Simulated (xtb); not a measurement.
GeTe, triplet, at a GFN2-xTB geometry (the spin is typed, not shown lowest); GFN2-xTB (xtb 6.7.1).

Starting point, a job that works:

The xtb input:
```
$ xtb mol.xyz --gfn 2 --chrg 0 --uhf 2 --json

# file mol.xyz
2

Ge    -0.00000000    -0.00000000    -1.58156681
Te     0.00000000     0.00000000     0.97327189
```

It converges to -4.95106 Eh.

Edit:
```diff
-$ xtb mol.xyz --gfn 2 --chrg 0 --uhf 2 --json
+$ xtb mol.xyz --gfn 2 --chrg 0 --uhf 3 --json
```

Predict the outcome of the edited job.

--uhf was given the multiplicity, not the number of unpaired electrons. The program accepts it and gives the same energy as the correct input, -4.95106 Eh, so here the slip does no harm.

Edit:
```diff
 # file mol.xyz
-2
+1
```

What does the program do after this edit?

The first line of the XYZ file counts one atom too few. The run ends without an error, but with the wrong result: -1.80809 Eh against -4.95106 Eh for the correct input (3.14 Eh).

Edit:
```diff
-Te     0.00000000     0.00000000     0.97327189
+Tex    0.00000000    0.00000000    0.97327189
```

What happens when this is run?

The element symbol of atom 2 was typed as Tex. The program accepts it and gives the same energy as the correct input, -4.95106 Eh, so here the slip does no harm.

Edit:
```diff
-Ge    -0.00000000    -0.00000000    -1.58156681
-Te     0.00000000     0.00000000     0.97327189
+Ge   -0.00000000   -0.00000000   -2.98872812
+Te    0.00000000    0.00000000    1.83921732
```

What happens when this is run?

Coordinates in bohr were typed where the program reads ångström. The run doesn't converge: `-1- scf: Self consistent charge iterator did not converge`.
